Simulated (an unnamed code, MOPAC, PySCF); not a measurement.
Donor–acceptor adduct: BGeH5 (SMILES [BH2][GeH3]) (first 7 atoms) with H2O (SMILES O); geometry from B3LYP-D3(BJ)/def2-TZVP, rigid monomers moved along the line of their centres of mass till B1···O8 is 2.93 Å.
(charge 0, multiplicity 1):
```xyz
10

B      1.22285     0.28758     0.80215
Ge    -0.61922    -0.01847    -0.12898
H      2.03321    -0.56623     0.58764
H      1.62736     1.41308     0.76436
H     -0.56441     0.02659    -1.67015
H     -1.24588    -1.39666     0.23702
H     -1.70654     1.01016     0.29427
O      1.54842     0.10151     3.70306
H      1.17734    -0.77487     3.87840
H      0.91277     0.75648     4.02391
```

Monomers are frozen at their geometry in the pair; levels with a basis set take the counterpoise correction. Rows marked so take none.

Frozen-core correlation. Filled d and f shells under p-block atoms count as core. CBS(a, b) extrapolates the correlation energy as X⁻³ and adds the Hartree–Fock energy of set b. Rows in 3-21G, 6-31G*, STO-3G carry no dispersion term and start afresh at each structure (6-31G* with six Cartesian d functions); the Pople sets are all-electron and without relativity. MP2/6-31G* freezes PySCF's default core, which leaves 3d correlated. The state reached by PM6, PM7 isn't checked; PM7 holds dispersion and hydrogen-bond terms.

Codes used: the unnamed code with Gaussian orbitals; MOPAC for PM6, PM7 (differences of heats of formation); PySCF for 3-21G rows, 6-31G* rows, STO-3G rows, the dispersion terms. Each number belongs to the level named beside it.

Other levels give for the interaction energy: PBE/def2-TZVPPD -21.9; B3LYP/def2-TZVPPD -17.4; B3LYP-D3(BJ)/def2-TZVPPD -21.6; wB97M-V/def2-TZVPPD -21.6; MP2/CBS(aug-cc-pVDZ, aug-cc-pVTZ) + ΔCCSD(T)/aug-cc-pVDZ -20.3 kJ/mol.

### Question
What do these common cheap choices give for the same quantity: PM6, PM7, HF/STO-3G (no counterpoise), HF/3-21G (no counterpoise), HF/6-31G* (no counterpoise), BP86/6-31G* (no counterpoise), B3LYP/6-31G* (no counterpoise), MP2/6-31G*?

### Answer
PM6 -8.4; PM7 -8.4; HF/STO-3G (no counterpoise) -14.2; HF/3-21G (no counterpoise) -37.7; HF/6-31G* (no counterpoise) -21.8; BP86/6-31G* (no counterpoise) -32.6; B3LYP/6-31G* (no counterpoise) -30.8; MP2/6-31G* -20.6 kJ/mol. They span -37.7 to -8.4 kJ/mol.
